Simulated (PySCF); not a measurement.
**Vertical ionisation of several complexes**

Computed with PySCF 2.14.0, B3LYP, def2-SVP on the ligands and scalar-relativistic core potentials on the metal (def2; Stuttgart 1997 for actinides; CRENBL for Ra), no spin-orbit coupling, vacuum. One electron is taken off at the relaxed geometry; the lower of the one or two spin states computed is given. Charges are Mulliken's.

```
compound    state    point group  M–first ligand (Å)  ionisation energy (eV)  −ε(HOMO) (eV)  state after  change of charge on M (e)  spin on M after (e)
   TlBr3  singlet            D3h               2.559                   10.32           8.29      doublet                       0.10                -0.06
     TlF  singlet            C∞v               2.104                   10.23           7.40      doublet                       0.64                 0.36
Pb(NH2)4  singlet  C1, nearly Cs               2.183                    8.54           6.47      doublet                       0.07                -0.08
    ThOS  singlet             Cs               1.876                    8.11           5.81      doublet                       0.60                 0.05
 Pb(SH)4  singlet             S4               2.548                    9.01           7.17      doublet                       0.02                -0.07
```

What follows for compound ReO3Br, state singlet, point group C3v, M–first ligand (Å) 1.704?

ionisation energy (eV): 11.88, −ε(HOMO) (eV): 9.46, state after: doublet, change of charge on M (e): 0.12, spin on M after (e): -0.23.

One start shape was tried for each compound. Distances are means of the shortest metal–ligand contacts. Open shells may have lower solutions than those found. Not shown here to be minima: Pb(NH2)4. Unstable modes were found for Pb(SH)4. Where the spin on M lies well between 0 and 1 the hole is shared, which such functionals overdo.

Run times: 18 timed runs behind this (inputs of 2 to 13 atoms) needed 0.5 s to 4.9 min of wall time each (median 15 s), on 2 threads of various Arm Neoverse and Intel Xeon processors. The hosts were shared, so the times are rough.
